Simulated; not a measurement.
PBE exchange is replaced step by step with exact exchange (0 % is PBE, 25 % PBE0; no dispersion term), basis def2-SVP. System: Nb(OEt)5 (C₁₀H₂₅NbO₅). Total charge 0; singlet. Geometry: PBE-D4/def2-SVP.

Geometry of the singlet:

```xyz
41

Nb    0.172   -0.156    0.335
O    -0.780   -0.931    1.801
C    -1.815   -1.170    2.710
C    -2.730    0.041    2.869
H    -2.403   -2.062    2.385
H    -1.362   -1.437    3.694
H    -3.520   -0.161    3.621
H    -2.150    0.927    3.196
H    -3.223    0.293    1.908
O     0.897    0.666   -1.263
C     0.600    0.882   -2.616
C     1.622    0.216   -3.530
H    -0.420    0.476   -2.818
H     0.568    1.980   -2.817
H     1.373    0.400   -4.596
H     2.642    0.608   -3.341
H     1.637   -0.881   -3.363
O    -1.254   -0.685   -0.874
C    -2.357   -1.560   -0.776
C    -1.934   -3.022   -0.688
H    -2.987   -1.292    0.106
H    -2.995   -1.403   -1.676
H    -2.820   -3.689   -0.657
H    -1.320   -3.303   -1.568
H    -1.331   -3.202    0.225
O     1.708   -1.272    0.530
C     3.028   -1.268    0.024
C     3.969   -0.470    0.918
H     3.369   -2.326   -0.049
H     3.025   -0.843   -1.007
H     5.005   -0.503    0.524
H     3.654    0.593    0.970
H     3.975   -0.878    1.949
O     0.206    1.571    1.176
C     0.422    2.887    0.708
C    -0.875    3.533    0.236
H     0.866    3.477    1.542
H     1.165    2.867   -0.123
H    -0.696    4.576   -0.097
H    -1.304    2.968   -0.618
H    -1.627    3.552    1.050
```

In the def2 sets Nb takes a core potential; there is no spin–orbit coupling.

| exact exchange (%) | HOMO (eV) | LUMO (eV) | gap (eV) |
| --- | --- | --- | --- |
| 0 | -5.88 | -1.69 | 4.19 |
| 5 | -6.19 | -1.56 | 4.62 |
| 10 | -6.49 | -1.43 | 5.07 |
| 25 | -7.43 | -1.00 | 6.42 |
| 35 | -8.06 | -0.71 | 7.35 |
| 50 | -9.03 | -0.25 | 8.78 |

Question: Fit a straight line to the column «gap (eV)» against the share of exact exchange and predict its value at 15 %.

Answer: With x = exact exchange (%) and y = gap (eV): mean x = 20.83, mean y = 6.072; Σ(x − x̄)(y − ȳ) = 171.6, Σ(x − x̄)² = 1871; slope b = 0.09172, intercept a = ȳ − b·x̄ = 4.161. The residuals of the fitted rows reach 0.03. At x = 15 the line gives 4.161 + (0.09172 × 15) = 5.54; the run gave 5.51, 0.03 less than the line.

Timing: 7 timed runs behind this (inputs of 41 atoms) took 8.5 to 17 s of wall time each (median 13 s), on one NVIDIA H100 GPU, with 2 threads of AMD EPYC 7R13. Of these: PBE-D4/def2-SVP single point, 8.5 s. Launch command: `dft run in.yaml --threads 2 --pin off --events-out ev --progress --plain --max-ram 32768MiB --backend cuda --devices 0, --max-vram 18GiB`. The hosts and some GPUs were shared, and the program was a development build.
